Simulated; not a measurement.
Values are calculated unless marked as measured or tabulated.
Species: Tl. Configuration: [Hg] 6p1. Level of theory: scalar-relativistic Kohn-Sham, XLYP, spin-polarised, spherical densities, point nucleus; open shells are filled with parallel spins first (spin-orbit coupling, left out, can overturn this in heavy ions) (a radial shooting solver on a logarithmic mesh with Libxc functionals).

Unscreened Slater integrals over Kohn-Sham orbitals (cm^-1). They are taken over the spin-up orbitals.

\begin{tabular}{lr}
integral & value \\ \hline
F0(6p,6p) & 52137 \\
F2(6p,6p) & 26797 \\
F0(6p,6s) & 61491 \\
G1(6p,6s) & 33635 \\
F0(6p,5d) & 67173 \\
F2(6p,5d) & 17599 \\
G1(6p,5d) & 7425.6 \\
G3(6p,5d) & 5771.8 \\
F0(6p,5p) & 68676 \\
F2(6p,5p) & 11846 \\
G0(6p,5p) & 1759.5 \\
G2(6p,5p) & 2333.4 \\
F0(6s,6s) & 79645 \\
F0(6s,5d) & 95572 \\
G2(6s,5d) & 20952 \\
F0(6s,5p) & 100040 \\
G1(6s,5p) & 6770.7 \\
F0(5d,5d) & 142730 \\
F2(5d,5d) & 73441 \\
F4(5d,5d) & 48565 \\
F0(5d,5p) & 163030 \\
F2(5d,5p) & 80540 \\
G1(5d,5p) & 97133 \\
G3(5d,5p) & 60157 \\
F0(5p,5p) & 195960 \\
F2(5p,5p) & 105560 \\
\end{tabular}

Derived for the open shells (J is the average intra-shell exchange parameter used in DFT+U). 6p: J = F2/5 = 5359 cm^-1.

Timing: the calculation behind this needed 0.84 s on one thread of Intel Xeon Platinum 8259CL. The host was shared with other jobs, which can slow a run.
